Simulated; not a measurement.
At3+, configuration [Xe] 4f14 5d8 6s2 6p4 (not the ground configuration). Calculated with a radial shooting solver on a logarithmic mesh with Libxc functionals: scalar-relativistic Kohn-Sham, PBEsol, spin-unpolarised, spherical densities, point nucleus.

Local quantities along the radius. ELF = 1/(1 + alpha^2) is the electron localisation function; alpha = (tau - tau_W)/tau_unif compares the Pauli kinetic energy density with that of the uniform gas; 4 pi r^2 rho is in e/bohr; -r V(r) is the screened charge that the Kohn-Sham potential presents (atomic units); s = |grad rho|/(2 (3 pi^2)^(1/3) rho^(4/3)) is the reduced gradient. tau is taken from the large components.

r (bohr)	ELF	alpha	4 pi r^2 rho	-r V(r)	s
0.000927	1.000	0.02134	13.36	84.51	0.9631
0.001071	1.000	0.02237	16.33	84.42	0.8946
0.001246	0.999	0.02371	20.10	84.32	0.8326
0.001439	0.999	0.02527	24.36	84.21	0.7828
0.001676	0.999	0.02732	29.68	84.07	0.7386
0.001935	0.999	0.02974	35.55	83.92	0.7040
0.002253	0.999	0.03297	42.70	83.73	0.6746
0.002602	0.999	0.03687	50.38	83.53	0.6531
0.003029	0.998	0.04221	59.38	83.28	0.6366
0.003498	0.998	0.04886	68.62	83.02	0.6267
0.004072	0.997	0.05829	78.87	82.69	0.6221
0.004703	0.995	0.07050	88.69	82.34	0.6234
0.005475	0.992	0.08857	98.62	81.92	0.6306
0.006323	0.987	0.1131	107.0	81.46	0.6429
0.007361	0.978	0.1513	114.1	80.91	0.6614
0.008502	0.959	0.2057	118.4	80.32	0.6832
0.009897	0.920	0.2939	120.0	79.61	0.7082
0.01143	0.849	0.4222	118.8	78.86	0.7288
0.01331	0.719	0.6246	115.0	77.96	0.7370
0.01549	0.551	0.9026	110.3	76.95	0.7152
0.01789	0.413	1.192	106.7	75.88	0.6511
0.02083	0.339	1.395	106.5	74.62	0.5365
0.02405	0.348	1.368	111.3	73.30	0.4129
0.028	0.436	1.137	122.3	71.76	0.3158
0.03234	0.564	0.8786	136.6	70.15	0.2808
0.03765	0.683	0.6817	151.9	68.29	0.2975
0.04348	0.739	0.5950	161.4	66.34	0.3457
0.05062	0.727	0.6133	161.9	64.11	0.4107
0.05845	0.638	0.7537	152.9	61.81	0.4638
0.06805	0.478	1.046	138.7	59.19	0.4715
0.07859	0.363	1.326	129.0	56.54	0.3962
0.09149	0.372	1.298	129.9	53.58	0.2684
0.1057	0.501	0.9971	140.8	50.65	0.2064
0.123	0.655	0.7265	152.5	47.41	0.2395
0.1421	0.712	0.6364	151.6	44.22	0.3280
0.1654	0.641	0.7477	133.1	40.76	0.4359
0.191	0.444	1.120	108.0	37.41	0.4804
0.2223	0.295	1.547	90.72	33.85	0.3570
0.2568	0.369	1.309	91.46	30.53	0.1850
0.2989	0.587	0.8395	102.0	27.07	0.1665
0.348	0.708	0.6417	104.9	23.73	0.2656
0.4019	0.696	0.6606	91.90	20.80	0.3934
0.4679	0.562	0.8826	67.90	17.99	0.5215
0.5404	0.383	1.268	47.43	15.62	0.5616
0.6291	0.331	1.421	35.19	13.43	0.4590
0.7265	0.463	1.076	30.31	11.63	0.3754
0.8458	0.616	0.7890	26.40	9.952	0.4210
0.9768	0.617	0.7887	21.19	8.565	0.5353
1.137	0.486	1.027	15.08	7.315	0.6523
1.313	0.358	1.339	10.53	6.340	0.6883
1.529	0.350	1.364	7.605	5.543	0.6440
1.766	0.476	1.050	5.901	4.980	0.6448
2.055	0.633	0.7612	4.368	4.530	0.7818
2.374	0.687	0.6755	2.912	4.199	1.059
2.763	0.618	0.7860	1.571	3.898	1.565
3.192	0.430	1.151	0.7067	3.644	2.384
3.715	0.182	2.123	0.2372	3.488	3.950
4.291	0.046	4.574	0.06476	3.406	6.912
4.995	0.006	12.79	0.01185	3.280	13.88
5.769	0.001	42.99	0.001654	3.160	30.12
6.716	0.000	206.1	0.0001340	3.074	78.37

On this mesh the ELF has minima near r = 0.021, 0.079, 0.22, 0.63, 1.5 bohr, which separate the shells, and maxima near 0.043 (0.74), 0.14 (0.71), 0.35 (0.71), 0.98 (0.62), 2.4 (0.69).

Cost: the calculation behind this needed 0.19 s of wall time on one thread of Intel Xeon Platinum 8488C. The host was shared with other jobs.
